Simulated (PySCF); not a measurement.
Molecule: `BrC1CCCC1`, C5H9Br.

Molfile (atoms numbered from 1):
```
C5H9Br
     RDKit          3D

 15 15  0  0  0  0  0  0  0  0999 V2000
    1.2543    1.9121    1.2005 Br  0  0  0  0  0  0  0  0  0  0  0  0
    0.7690    0.8956   -0.4176 C   0  0  0  0  0  0  0  0  0  0  0  0
    1.1232   -0.5718   -0.2435 C   0  0  0  0  0  0  0  0  0  0  0  0
   -0.0107   -1.1448    0.6194 C   0  0  0  0  0  0  0  0  0  0  0  0
   -1.2206   -0.2048    0.4011 C   0  0  0  0  0  0  0  0  0  0  0  0
   -0.7408    0.8684   -0.5866 C   0  0  0  0  0  0  0  0  0  0  0  0
    1.3103    1.4031   -1.2255 H   0  0  0  0  0  0  0  0  0  0  0  0
    2.1276   -0.7307    0.1727 H   0  0  0  0  0  0  0  0  0  0  0  0
    1.1109   -1.0264   -1.2500 H   0  0  0  0  0  0  0  0  0  0  0  0
    0.2857   -1.1467    1.6784 H   0  0  0  0  0  0  0  0  0  0  0  0
   -0.2326   -2.1880    0.3509 H   0  0  0  0  0  0  0  0  0  0  0  0
   -1.5161    0.2640    1.3510 H   0  0  0  0  0  0  0  0  0  0  0  0
   -2.1056   -0.7356    0.0209 H   0  0  0  0  0  0  0  0  0  0  0  0
   -0.9423    0.5555   -1.6265 H   0  0  0  0  0  0  0  0  0  0  0  0
   -1.2126    1.8506   -0.4454 H   0  0  0  0  0  0  0  0  0  0  0  0
  1  2  1  0
  2  3  1  0
  3  4  1  0
  4  5  1  0
  5  6  1  0
  6  2  1  0
  2  7  1  0
  3  8  1  0
  3  9  1  0
  4 10  1  0
  4 11  1  0
  5 12  1  0
  5 13  1  0
  6 14  1  0
  6 15  1  0
M  END
```

Geometry PBE0-D3(BJ)/def2-SVP throughout; GIAO in PySCF, gas phase, one conformer, non-relativistic; equivalent atoms averaged; functional PBE0.

Problem. How do the shifts δ (against HBr, TMS at the same level) depend on the basis set? (ppm; last column core-seconds on 1 thread of an Arm Neoverse V1, shared host)

Solution. 
```
  basis set  functions    Br1    C2  C3/C6  C4/C5    H7  H10/H12  H9/H14  H8/H15  H11/H13  core-s
     STO-3G         52  196.4  53.0   35.6   30.9  2.03     1.48    1.31    1.27     1.24     5.1
   pcSseg-0         88  392.1  63.1   40.8   23.4  3.68     2.00    1.76    1.69     1.42     8.9
      6-31G         90  276.9  61.3   39.5   23.5  4.16     2.26    2.01    1.97     1.65      10
     6-31G*        120  286.1  61.7   37.9   22.2  4.32     2.15    1.78    2.04     1.64      13
    cc-pVDZ        142  342.3  65.4   39.7   23.2  4.27     1.99    1.68    1.92     1.56      18
   def2-SVP        147  366.3  61.9   37.5   21.0  4.09     1.91    1.58    1.81     1.43      17
   pcSseg-1        171  401.2  66.1   40.4   22.7  4.33     2.09    1.68    1.96     1.63      23
aug-cc-pVDZ        232  345.6  66.6   39.3   21.9  4.59     2.15    1.86    2.14     1.74      37
  def2-TZVP        257  345.3  67.6   40.9   23.1  4.47     2.11    1.83    2.03     1.68      42
    cc-pVTZ        319  363.1  66.8   40.5   22.9  4.50     2.14    1.81    2.04     1.70      63
```

Problem. Which nucleus moves most, in ppm?

Solution. Br1 (bromine bonded to C): from 196.4 ppm with STO-3G to 401.2 ppm with pcSseg-1. The smallest spread is 0.50 ppm, at H11/H13. Proton shifts span only some 12 ppm, so a few tenths of a ppm matter as much there as several ppm in carbon.

Problem. Taking the largest basis, cc-pVTZ (319 functions), as the yardstick, rank the others by their worst heavy-atom deviation.

Solution. def2-SVP 4.9 ppm (147 functions), aug-cc-pVDZ 17.4 ppm (232 functions), def2-TZVP 17.8 ppm (257 functions), cc-pVDZ 20.7 ppm (142 functions), pcSseg-0 29.0 ppm (88 functions), pcSseg-1 38.1 ppm (171 functions), 6-31G* 77.0 ppm (120 functions), 6-31G 86.2 ppm (90 functions), STO-3G 166.6 ppm (52 functions).

Relativistic effects, spin–orbit coupling among them, are left out; they matter for Br and for the light atoms bonded to it.

A small basis that lands close on one nucleus may do so by chance; judge by the trend and by all nuclei.
